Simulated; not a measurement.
Reactions of FGaH2OS, SMILES `[OH][Ga]([F])[SH]`.

Gas-phase electronic energies from the program, PBE0-D4/def2-TZVP geometries. CCSD(T)/CBS adds triple-zeta CCSD(T) − MP2 to the extrapolated MP2 energy (def2 sets, frozen cores). This one scheme is used for every species. DFT in def2-TZVPP. B3LYP here is the variant with VWN-RPA as its local correlation; programs differ in this. def2 core potentials past Kr. For Br, Ga, Sb outer-core shells are correlated without core-valence functions, which leaves a few kJ/mol of doubt a bond. Scalar relativity is left out up to krypton. Each species was taken in one conformer, which may not be the lowest.

```json
{"reaction": "`[OH][Ga]([F])[SH]` + `OC(F)Cl` → `[F][Ga]([F])[SH]` + `OC(O)Cl`", "ωB97X-V (kJ/mol)": "-17", "MP2/CBS(def2) (kJ/mol)": "-18", "B3LYP-D4 (kJ/mol)": "-16", "HF/CBS(def2) (kJ/mol)": "-22", "CCSD(T)/CBS(def2) (kJ/mol)": "-17"}
{"reaction": "`[OH][Ga]([F])[SH]` + HBr → `[OH][Ga]([SH])[Br]` + H–F", "ωB97X-V (kJ/mol)": "-33", "MP2/CBS(def2) (kJ/mol)": "-49", "B3LYP-D4 (kJ/mol)": "-36", "HF/CBS(def2) (kJ/mol)": "-33", "CCSD(T)/CBS(def2) (kJ/mol)": "-44"}
{"reaction": "`[OH][Ga]([F])[SH]` + `CCBS[SiH3]` → `C[CH2][Ga]([F])[SH]` + `OBS[SiH3]`", "ωB97X-V (kJ/mol)": "-56", "MP2/CBS(def2) (kJ/mol)": "-59", "B3LYP-D4 (kJ/mol)": "-64", "HF/CBS(def2) (kJ/mol)": "-46", "CCSD(T)/CBS(def2) (kJ/mol)": "-60"}
{"reaction": "`[OH][Ga]([F])[SH]` + `C[N](C)[SbH2]` → `C[N](C)[Ga]([OH])[F]` + `[SH][SbH2]`", "ωB97X-V (kJ/mol)": "-27", "MP2/CBS(def2) (kJ/mol)": "-26", "B3LYP-D4 (kJ/mol)": "-28", "HF/CBS(def2) (kJ/mol)": "-34", "CCSD(T)/CBS(def2) (kJ/mol)": "-26"}
{"reaction": "`[OH][Ga]([F])[SH]` + `C[SiH2]C(F)F` → `[CH3][Ga]([F])[SH]` + `O[SiH2]C(F)F`", "ωB97X-V (kJ/mol)": "-33", "MP2/CBS(def2) (kJ/mol)": "-40", "B3LYP-D4 (kJ/mol)": "-38", "HF/CBS(def2) (kJ/mol)": "-40", "CCSD(T)/CBS(def2) (kJ/mol)": "-39"}
{"reaction": "`[OH][Ga]([F])[SH]` + `NBCN` → `[OH][GaH][F]` + `NBC(N)S`", "ωB97X-V (kJ/mol)": "125", "MP2/CBS(def2) (kJ/mol)": "127", "B3LYP-D4 (kJ/mol)": "122", "HF/CBS(def2) (kJ/mol)": "140", "CCSD(T)/CBS(def2) (kJ/mol)": "127"}
{"reaction": "`[OH][Ga]([F])[SH]` + silanol → `[OH][Ga]([F])[O][SiH3]` + H₂S", "ωB97X-V (kJ/mol)": "23", "MP2/CBS(def2) (kJ/mol)": "25", "B3LYP-D4 (kJ/mol)": "24", "HF/CBS(def2) (kJ/mol)": "11", "CCSD(T)/CBS(def2) (kJ/mol)": "24"}
{"reaction": "`[OH][Ga]([F])[SH]` + HBr → `[OH][Ga]([F])[Br]` + H₂S", "ωB97X-V (kJ/mol)": "-31", "MP2/CBS(def2) (kJ/mol)": "-29", "B3LYP-D4 (kJ/mol)": "-29", "HF/CBS(def2) (kJ/mol)": "-44", "CCSD(T)/CBS(def2) (kJ/mol)": "-29"}
{"reaction": "`[OH][Ga]([F])[SH]` + H₂S → `[F][Ga]([SH])[SH]` + H₂O", "ωB97X-V (kJ/mol)": "-29", "MP2/CBS(def2) (kJ/mol)": "-37", "B3LYP-D4 (kJ/mol)": "-33", "HF/CBS(def2) (kJ/mol)": "-25", "CCSD(T)/CBS(def2) (kJ/mol)": "-35"}
{"reaction": "`[OH][Ga]([F])[SH]` + `C[O][AlH][CH2]F` → `C[O][Ga]([F])[SH]` + `[OH][AlH][CH2]F`", "ωB97X-V (kJ/mol)": "2", "MP2/CBS(def2) (kJ/mol)": "0", "B3LYP-D4 (kJ/mol)": "2", "HF/CBS(def2) (kJ/mol)": "3", "CCSD(T)/CBS(def2) (kJ/mol)": "0"}
```

Largest T1 diagnostic: 0.015, for `[OH][GaH][F]`.

Wall times of runs on species here (2 to 14 atoms): PBE0-D4/def2-TZVPP single point (28 runs), 0.15 to 7 s each on 2 to 4 threads, plus one NVIDIA H100 GPU for one of the runs; B3LYP-D4/def2-TZVPP single point (28 runs), 0.25 to 9.1 s each on 2 to 4 threads, plus one NVIDIA H100 GPU for one of the runs; wB97X-V/def2-TZVPP single point (28 runs), 0.4 to 17 s each on 2 to 4 threads, plus one NVIDIA H100 GPU for one of the runs; PBE0-D4/def2-TZVP relaxation (28 runs), 0.6 to 96 s each on 2 to 4 threads, plus one NVIDIA H100 GPU for 2 of the runs; CCSD(T)/def2-TZVPP single point (28 runs), 0.25 s to 15 min each on 2 to 4 threads, plus one NVIDIA H100 GPU for 3 of the runs; PBE0-D4/def2-TZVP vibrational analysis (23 runs), 0.8 s to 3.8 min each on 2 to 4 threads, plus one NVIDIA H100 GPU for one of the runs. They ran on various AMD EPYC, Arm Neoverse and Intel Xeon processors (where recorded). Some hosts and some GPUs were shared, so the times are rough. The program was a development build.
